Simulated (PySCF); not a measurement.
Members of one family of related compounds. Level of theory: TDDFT CAM-B3LYP/def2-SVPD, vertical, gas phase, core orbitals frozen in the response, def2 core potentials past Kr in PySCF 2.14.0, density-fitted response routines. Geometries: PBE0-D3(BJ)/def2-SVP; one conformer of each isolated species. Triplets are in the Tamm–Dancoff approximation. Atoms past krypton carry core potentials; spin–orbit coupling is left out.

Task: Rank by computed lowest singlet excitation energy, lowest first.
A. W(NCH)(CO)5 (`C#[N]->[W](<-[C-]#[O+])(<-[C-]#[O+])(<-[C-]#[O+])(<-[C-]#[O+])<-[C-]#[O+]`)
B. W(CNH)(CO)5 (`[NH+]#[C-]->[W](<-[C-]#[O+])(<-[C-]#[O+])(<-[C-]#[O+])(<-[C-]#[O+])<-[C-]#[O+]`)
C. W(C2H2)(CO)5 (`[O+]#[C-]->[W]1(<-[C-]#[O+])(<-[C-]#[O+])(<-[C-]#[O+])(<-[C-]#[O+])<-[CH]#[CH]->1`)
D. W(NHMe2)(CO)5 (`C[NH](C)->[W](<-[C-]#[O+])(<-[C-]#[O+])(<-[C-]#[O+])(<-[C-]#[O+])<-[C-]#[O+]`)

Result: C (2.84 eV), D (3.02 eV), A (3.28 eV), B (3.50 eV).

```json
{"SMILES": "[O+]#[C-]->[W]1(<-[C-]#[O+])(<-[C-]#[O+])(<-[C-]#[O+])(<-[C-]#[O+])<-[CH]#[CH]->1", "S1 (eV)": "2.84", "first f ≥ 0.01 (nm)": "372", "LUMO (eV)": "-0.86", "HOMO (eV)": "-7.28", "α (au)": "150.3", "S1 mainly": "H→L (98%)"}
{"SMILES": "C[NH](C)->[W](<-[C-]#[O+])(<-[C-]#[O+])(<-[C-]#[O+])(<-[C-]#[O+])<-[C-]#[O+]", "S1 (eV)": "3.02", "first f ≥ 0.01 (nm)": "410", "LUMO (eV)": "-1.05", "HOMO (eV)": "-7.28", "α (au)": "163.3", "S1 mainly": "H→L (84%)"}
{"SMILES": "C#[N]->[W](<-[C-]#[O+])(<-[C-]#[O+])(<-[C-]#[O+])(<-[C-]#[O+])<-[C-]#[O+]", "S1 (eV)": "3.28", "first f ≥ 0.01 (nm)": "378", "LUMO (eV)": "-0.85", "HOMO (eV)": "-7.36", "α (au)": "156.6", "S1 mainly": "H-1/H→L (≥80%)"}
{"SMILES": "[NH+]#[C-]->[W](<-[C-]#[O+])(<-[C-]#[O+])(<-[C-]#[O+])(<-[C-]#[O+])<-[C-]#[O+]", "S1 (eV)": "3.50", "first f ≥ 0.01 (nm)": "310", "LUMO (eV)": "-0.66", "HOMO (eV)": "-7.62", "α (au)": "154.7", "S1 mainly": "H-1/H→L+1/L+2 (99%)"}
```

H and L stand for HOMO and LUMO. A slash joins orbitals within 0.01 eV of each other, whose weights are summed (≥ marks a lower bound).

- `[O+]#[C-]->[W]1(<-[C-]#[O+])(<-[C-]#[O+])(<-[C-]#[O+])(<-[C-]#[O+])<-[CH]#[CH]->1`: for S1 the Löwdin share of tungsten is 44% in HOMO and at most 10% in LUMO.
- `C[NH](C)->[W](<-[C-]#[O+])(<-[C-]#[O+])(<-[C-]#[O+])(<-[C-]#[O+])<-[C-]#[O+]`: for S1 the Löwdin share of tungsten is 50% in HOMO and 11% in LUMO.
- `C#[N]->[W](<-[C-]#[O+])(<-[C-]#[O+])(<-[C-]#[O+])(<-[C-]#[O+])<-[C-]#[O+]`: for S1 the Löwdin share of tungsten is 48% in HOMO and at most 12% in LUMO.
- `[NH+]#[C-]->[W](<-[C-]#[O+])(<-[C-]#[O+])(<-[C-]#[O+])(<-[C-]#[O+])<-[C-]#[O+]`: for S1 the Löwdin share of tungsten is 48% in HOMO and at most 10% in LUMO+1.

Run times: 4 timed runs behind this (TDDFT CAM-B3LYP/def2-SVPD; inputs of 14 to 21 atoms) took 2.3 to 19 min of wall time each, on 1 to 2 threads of various AMD EPYC processors. The hosts were shared, so the times are rough.
